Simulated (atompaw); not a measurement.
**Scattering properties, PAW (atompaw) potential for arsenic (As)**

As (Z = 33), PAW, made with atompaw 4.2.0.5 (PBEsol, scalar-relativistic). Core [Ar], reference 3d10 4s2 4p3. Waves: 4s (bound): rc 1.80 bohr; 4s channel at -0.55 Ry: rc 1.80 bohr; 4p (bound): rc 1.80 bohr; 4p channel at 1.2 Ry: rc 1.70 bohr; 3d (bound): rc 0.80 bohr; 3d channel at -0.2 Ry: rc 0.80 bohr. Local part: ultrasoft scheme with l = 3 at 1 Ry, radius 1.20 bohr. Core correction: smooth core density matched at 1.15 bohr. Augmentation charge: sinc compensation charge, radius 1.80 bohr; PAW radius 1.80 bohr; waves and projectors: custom rrkj gramschmidtortho.

The phase is arctan(r·u′/u) with u = r·R(r), unwrapped; energies in Ry, scanned from -5 to 5 Ry. A pole is an energy at which the radial function vanishes at the test radius. The pseudo phase is shifted by a multiple of π to meet the all-electron one at the reference energy, and phase errors are pseudo minus all-electron; the curves can meet again beyond the range given. Levels narrower than the energy grid can be missing from the lists of poles. Where the grid stepped over a known ghost or core level, its pole and its step of π were put in at the level’s energy.

Question: For each channel, where are the poles, and over which energies does the pseudopotential scatter like the atom?

Answer:

```tsv
channel	radius (bohr)	reference energy (Ry)	poles, all-electron	poles, pseudo	unbroken range about the reference energy with phases within 0.05 rad	phase error 1 Ry above the reference energy (rad)
s	1.81	-1.07	2.76	-1.52, 2.77	above -1.5	+0.000
p	1.81	-0.38	4.52	4.44	the whole range	-0.000
d	1.81	-2.99	-2.86	-2.86	the whole range	+0.000
```

Note: ghost state, extra bound levels that the all-electron valence spectrum of the same l lacks: s at -20.7 eV. A true bound ghost makes a file unfit for plane-wave use.

Phases in the s channel:

```tsv
E (Ry)	all-electron	pseudo
-5.00	1.238	4.378
-4.52	1.206	4.347
-4.04	1.164	4.305
-3.56	1.108	4.249
-3.08	1.026	4.167
-2.60	0.899	4.040
-2.12	0.682	3.823
-1.64	0.291	3.431
-1.16	-0.296	-0.296
-0.68	-0.804	-0.804
-0.20	-1.099	-1.099
0.28	-1.266	-1.266
0.76	-1.370	-1.370
1.24	-1.440	-1.440
1.72	-1.492	-1.492
2.20	-1.532	-1.532
2.68	-1.566	-1.565
3.16	-1.594	-1.593
3.64	-1.620	-1.619
4.12	-1.644	-1.643
4.60	-1.667	-1.666
```

Run time: the atompaw run behind this took 5.8 s of wall time on one thread (processor not recorded).
